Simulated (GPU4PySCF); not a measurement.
Hf(Cp)2(Cl)2 (C₁₀H₁₀Cl₂Hf), SMILES [Cl][Hf+2][Cl].c1cc[cH-]c1.c1c[cH-]cc1 (of its parts, which are bonded in the computed structure), neutral, multiplicity 1. Atoms are numbered in the order given.

```xyz
23

Hf     0.4262     0.4527     0.2818
C      0.0901    -1.5081     1.8044
C     -0.9543    -1.5415     0.8628
C     -1.7694    -0.3977     1.0719
C     -1.2391     0.3140     2.1711
C     -0.0812    -0.3534     2.6090
H      0.9054    -2.2116     1.8783
H     -1.1028    -2.2969     0.1064
H     -2.6530    -0.1313     0.5108
H     -1.6160     1.2465     2.5593
H      0.5873    -0.0238     3.3895
C     -0.6562    -0.1194    -1.8918
C      0.5748    -0.8247    -1.8428
C      1.6186     0.1253    -1.9171
C      1.0430     1.4073    -1.9619
C     -0.3669     1.2557    -1.9537
H     -1.6412    -0.5604    -1.8707
H      0.6957    -1.8965    -1.7873
H      2.6734    -0.0928    -1.8727
H      1.5761     2.3456    -1.9566
H     -1.0867     2.0602    -1.9543
Cl     0.1353     2.7792     0.8364
Cl     2.7056     0.1715     1.0098
```

Coordinates come from a ωB97X-D3(BJ)/def2-TZVP optimisation. The spin state was assumed, not searched. The isomer is the one that the SMILES or the coordinates give; other isomers of the formula were not compared. The def2 effective core potentials stand for the cores of Hf; spin–orbit coupling is left out.

Two levels are set side by side: PBE-D3(BJ)/def2-TZVP (GPU4PySCF) and ωB97X-D3(BJ)/def2-TZVP (GPU4PySCF). Each level has its own optimised geometry; the coordinates shown are those of the second. Frequencies come from the Hessian of GPU4PySCF at each geometry. Differences are taken from unrounded values.

```tsv
quantity	ωB97X-D3(BJ)
mean bond length (Å)	1.712
bond Hf1–C2 (Å)	2.505
bond Hf1–C3 (Å)	2.494
bond Hf1–C4 (Å)	2.484
bond Hf1–C5 (Å)	2.522
bond Hf1–C6 (Å)	2.515
bond Hf1–C12 (Å)	2.495
bond Hf1–C13 (Å)	2.484
bond Hf1–C14 (Å)	2.523
bond Hf1–C15 (Å)	2.515
bond Hf1–C16 (Å)	2.504
bond Hf1–Cl22 (Å)	2.409
bond Hf1–Cl23 (Å)	2.409
bond C2–C3 (Å)	1.407
bond C2–C6 (Å)	1.418
bond C3–C4 (Å)	1.420
bond C4–C5 (Å)	1.413
highest harmonic wavenumber (cm⁻¹)	3296
mean harmonic wavenumber (cm⁻¹)	1210
zero-point energy (kcal/mol)	109.02
```

What does PBE-D3(BJ) give, and how far is it from ωB97X-D3(BJ)? (Estimate from the structure and the level; the computed values follow.)


```json
[
 {"quantity": "mean bond length (Å)", "PBE-D3(BJ)": "1.727", "PBE-D3(BJ) minus ωB97X-D3(BJ)": "0.015"},
 {"quantity": "bond Hf1–C2 (Å)", "PBE-D3(BJ)": "2.539", "PBE-D3(BJ) minus ωB97X-D3(BJ)": "0.034"},
 {"quantity": "bond Hf1–C3 (Å)", "PBE-D3(BJ)": "2.524", "PBE-D3(BJ) minus ωB97X-D3(BJ)": "0.030"},
 {"quantity": "bond Hf1–C4 (Å)", "PBE-D3(BJ)": "2.515", "PBE-D3(BJ) minus ωB97X-D3(BJ)": "0.032"},
 {"quantity": "bond Hf1–C5 (Å)", "PBE-D3(BJ)": "2.552", "PBE-D3(BJ) minus ωB97X-D3(BJ)": "0.030"},
 {"quantity": "bond Hf1–C6 (Å)", "PBE-D3(BJ)": "2.551", "PBE-D3(BJ) minus ωB97X-D3(BJ)": "0.036"},
 {"quantity": "bond Hf1–C12 (Å)", "PBE-D3(BJ)": "2.525", "PBE-D3(BJ) minus ωB97X-D3(BJ)": "0.030"},
 {"quantity": "bond Hf1–C13 (Å)", "PBE-D3(BJ)": "2.515", "PBE-D3(BJ) minus ωB97X-D3(BJ)": "0.032"},
 {"quantity": "bond Hf1–C14 (Å)", "PBE-D3(BJ)": "2.553", "PBE-D3(BJ) minus ωB97X-D3(BJ)": "0.030"},
 {"quantity": "bond Hf1–C15 (Å)", "PBE-D3(BJ)": "2.551", "PBE-D3(BJ) minus ωB97X-D3(BJ)": "0.036"},
 {"quantity": "bond Hf1–C16 (Å)", "PBE-D3(BJ)": "2.539", "PBE-D3(BJ) minus ωB97X-D3(BJ)": "0.034"},
 {"quantity": "bond Hf1–Cl22 (Å)", "PBE-D3(BJ)": "2.418", "PBE-D3(BJ) minus ωB97X-D3(BJ)": "0.009"},
 {"quantity": "bond Hf1–Cl23 (Å)", "PBE-D3(BJ)": "2.418", "PBE-D3(BJ) minus ωB97X-D3(BJ)": "0.009"},
 {"quantity": "bond C2–C3 (Å)", "PBE-D3(BJ)": "1.416", "PBE-D3(BJ) minus ωB97X-D3(BJ)": "0.009"},
 {"quantity": "bond C2–C6 (Å)", "PBE-D3(BJ)": "1.424", "PBE-D3(BJ) minus ωB97X-D3(BJ)": "0.006"},
 {"quantity": "bond C3–C4 (Å)", "PBE-D3(BJ)": "1.427", "PBE-D3(BJ) minus ωB97X-D3(BJ)": "0.007"},
 {"quantity": "bond C4–C5 (Å)", "PBE-D3(BJ)": "1.421", "PBE-D3(BJ) minus ωB97X-D3(BJ)": "0.008"},
 {"quantity": "highest harmonic wavenumber (cm⁻¹)", "PBE-D3(BJ)": "3197", "PBE-D3(BJ) minus ωB97X-D3(BJ)": "-98"},
 {"quantity": "mean harmonic wavenumber (cm⁻¹)", "PBE-D3(BJ)": "1159", "PBE-D3(BJ) minus ωB97X-D3(BJ)": "-51"},
 {"quantity": "zero-point energy (kcal/mol)", "PBE-D3(BJ)": "104.41", "PBE-D3(BJ) minus ωB97X-D3(BJ)": "-4.60"}
]
```

GGA bonds tend to be longer and softer than those of functionals with exact exchange. Differences between two approximate levels are no errors against the true value.
